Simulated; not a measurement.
Reactions of `O[SiH]1CN1`.

Calculated with an electronic-structure code (gas phase, PBE0-D4/def2-TZVP geometries, no zero-point term in ΔE). CBS: MP2 limit from def2 TZ/QZ plus the TZ coupled-cluster correction, frozen cores. This one scheme is used for every species, atoms too. Open shells (•) are unrestricted, without spin–orbit coupling. Spin–orbit coupling would lower the free atoms: a little for C, O, Si. One conformer a species, not always the lowest.

Q: Order these by ΔE at CCSD(T)/CBS, lowest first. (Best estimate.)
A. `O[SiH]1CN1` → C• + 5 H• + N• + O• + Si•
B. `O[SiH]1CN1` + H–F → `F[SiH]1CN1` + H₂O
C. `O[SiH]1CN1` → `NC1O[SiH2]1`
D. `O[SiH]1CN1` + NH₃ → `N[SiH]1CN1` + H₂O
E. `O[SiH]1CN1` + PH₃ → `P[SiH]1CN1` + H₂O
F. `O[SiH]1CN1` + HCl → `Cl[SiH]1CN1` + H₂O

A: B (-7.4 kcal/mol), F (+0.9 kcal/mol), D (+9.9 kcal/mol), E (+19.0 kcal/mol), C (+28.5 kcal/mol), A (+789.3 kcal/mol).

Largest T1 diagnostic: 0.014, for `NC1O[SiH2]1`.

Wall-clock times of runs on species here: PBE0-D4/def2-TZVP vibrational analysis (11 runs), 0.8 s to 3.3 min each. They ran on 2 threads of various AMD EPYC, Arm Neoverse and Intel Xeon processors (where recorded). Some shared hosts; development build.
